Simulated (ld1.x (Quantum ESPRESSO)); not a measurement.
## Which change was made? (U, TM)

```
Element                 : U
Generator               : ld1.x (Quantum ESPRESSO) 7.5
Type                    : norm-conserving Troullier–Martins (Kleinman–Bylander form)
Functional              : PBE
Relativity              : scalar-relativistic
Frozen core             : [Xe] 4f14
Valence charge          : 24
Reference configuration : 5d10 5f4 6s2 6p6 6d0 7s2 7p0
Partial waves           : 6s (bound): rc 1.70 bohr; 5d (bound): rc 1.25 bohr; 5f (bound): rc 1.20 bohr; 6p (bound): rc 2.20 bohr
Local potential         : the p channel
Core correction         : none
```

Occupied shells without a wave of their own: 7s. They enter only through the test configuration that unscreens the potential.

Cutoffs, loose and tight: the cutoffs (Ry, on a coarse ladder) from which the occupation-weighted sum of valence levels, in a spherical-Bessel basis at the reference potential, stays within 10 and 1 mRy of its value at 400 Ry. They do not see the model core or the augmentation charge, which bear on the density cutoff. Test errors are all-electron minus pseudo excitation energies from the reference, over the configurations 5d10 5f3 6s2 6p6 6d1 7s2 7p0; 5d10 5f3 6s2 6p6 6d1 7s1 7p0; 5d10 5f3 6s2 6p6 6d1 7s0 7p0; 5d9 5f3 6s2 6p6 6d1 7s2 7p0; 5d10 5f2 6s2 6p6 6d0 7s0 7p0; 5d10 5f3 6s2 6p6 6d1 7s0 7p1; 5d10 5f3 6s2 6p6 6d1 7s1 7p1; variants that change the core or the reference have their own tests. The largest error is taken over the tests solved by every variant that gives reliable tests at all: 5d10 5f2 6s2 6p6 6d0 7s0 7p0; 5d10 5f3 6s2 6p6 6d1 7s0 7p0; 5d10 5f3 6s2 6p6 6d1 7s1 7p0; 5d10 5f3 6s2 6p6 6d1 7s2 7p0; 5d9 5f3 6s2 6p6 6d1 7s2 7p0.

The base gives: outcome: generated, misses its reference levels by 0.23 eV; cutoff, loose: 140 Ry; cutoff, tight: 160 Ry; bound ghosts: none; largest test error (meV): -2581.

After one change the result is: outcome: generated; cutoff, loose: 160 Ry; cutoff, tight: 230 Ry; bound ghosts: none; largest test error (meV): -2259. Which change was it?
A. all radii scaled by about 0.85 (s 1.44, p 1.86, d 1.06, f 1.02 bohr)
B. type ultrasoft; waves now 6s (bound): rc 1.70 bohr; 7s (bound): rc 1.70 bohr; 6p (bound): rc 2.20 bohr; 7p (bound): rc 2.20 bohr; 5d (bound): rcut 1.15, rcutus 1.25 bohr; 6d (bound): rcut 1.15, rcutus 1.25 bohr; 5f (bound): rcut 1.05, rcutus 1.20 bohr; 5f channel at 1.65 Ry: rcut 1.05, rcutus 1.20 bohr; local potential all-electron potential smoothed inside 1.00 bohr (lloc = -1); augmentation PSQ, radius 1.05 bohr
C. reference 5d10 5f3 6s2 6p6 6d1 7s1.5 7p0.5
D. local potential the s channel
E. fully relativistic

A. The others give: reference 5d10 5f3 6s2 6p6 6d1 7s1.5 7p0.5 → outcome: failed: the pseudo-atom did not reach self-consistency | local potential the s channel → outcome: failed: run_pseudo: Errors in PS-KS equation | fully relativistic → outcome: generated, misses its reference levels by 6.11 eV; bound ghosts: not determined; largest test error (meV): -2677 | type ultrasoft; waves now 6s (bound): rc 1.70 bohr; 7s (bound): rc 1.70 bohr; 6p (bound): rc 2.20 bohr; 7p (bound): rc 2.20 bohr; 5d (bound): rcut 1.15, rcutus 1.25 bohr; 6d (bound): rcut 1.15, rcutus 1.25 bohr; 5f (bound): rcut 1.05, rcutus 1.20 bohr; 5f channel at 1.65 Ry: rcut 1.05, rcutus 1.20 bohr; local potential all-electron potential smoothed inside 1.00 bohr (lloc = -1); augmentation PSQ, radius 1.05 bohr → outcome: failed: find_q: problem finding q.

Cost: 6 timed runs behind this (3 unconverged or failed) lasted 0.24 to 3.5 s of wall time each (median 1.8 s), on one thread (processor not recorded).
